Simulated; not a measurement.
Species: neutral meitnerium. Configuration: [Rn] 5f14 6d7 7s2 (a chosen configuration; the ground configuration is not known). All-electron calculation, scalar-relativistic Kohn-Sham, r2SCAN, spin-polarised, spherical densities, finite nucleus; open shells are filled with parallel spins first (spin-orbit coupling, left out, can overturn this in heavy ions); meta-GGA in the generalised Kohn-Sham scheme; Fermi nuclear charge, rms radius 6.02 fm (estimated from 0.836 A^(1/3) + 0.57 fm). Program: a radial shooting solver on a logarithmic mesh with Libxc functionals.

Radial electron density D(r) = 4 pi r^2 rho(r):

r (bohr)  D(r) (e/bohr)   spin D(r)
0.001382          78.79    0.000137
0.001622          90.84    0.000151
0.001888          103.0    0.000162
0.002216          116.4    0.000168
0.0026            129.7    0.000166
0.003027          141.7    0.000152
0.003552          153.0    0.000117
0.004135          161.6   0.0000586
0.004853          167.6  -0.0000388
0.005695          169.6   -0.000183
0.00663           167.8   -0.000372
0.00778           162.3   -0.000631
0.009057          154.9   -0.000923
0.01063           147.3    -0.00125
0.01247           143.1    -0.00149
0.01452           145.2    -0.00149
0.01704           156.0   -0.000901
0.01984           174.0    0.000746
0.02328           197.2     0.00449
0.02732           217.5      0.0115
0.0318            226.4      0.0225
0.03732           220.6      0.0396
0.04345           203.5      0.0607
0.05099           184.6      0.0848
0.05983           179.3       0.103
0.06965           192.4       0.106
0.08174           215.1      0.0835
0.09592           224.8      0.0390
0.1117            208.6    -0.00289
0.131             174.6     -0.0101
0.1526            152.2      0.0404
0.179             156.1       0.129
0.2101            171.9       0.178
0.2446            167.8       0.129
0.287             133.2      0.0252
0.3341            93.02     0.00622
0.3921            69.96       0.155
0.4601            68.51       0.358
0.5357            69.85       0.370
0.6286            61.82       0.140
0.7318            48.11     -0.0629
0.8588            34.81      0.0760
1.008             25.43       0.660
1.173             19.02        1.39
1.377             13.65        1.95
1.603             9.641        2.08
1.881             6.575        1.81
2.207             4.431        1.30
2.57              2.939       0.795
3.016             1.761       0.389
3.511            0.9653       0.154
4.12             0.4391      0.0389
4.835            0.1658     0.00183
5.628           0.05411    -0.00363
6.605           0.01328    -0.00206
7.689          0.002761   -0.000683
9.023         0.0004039   -0.000143

D(r) has 5 maxima, at r = 0.00569, 0.0326, 0.0944, 0.222, 0.515 bohr, and minima at 0.0129, 0.0579, 0.161, 0.428 bohr, inside which lie 1.78, 10.60, 30.31, 62.83 electrons.

Time and hardware: the run behind this took 0.51 s of wall time on one thread (processor not recorded).
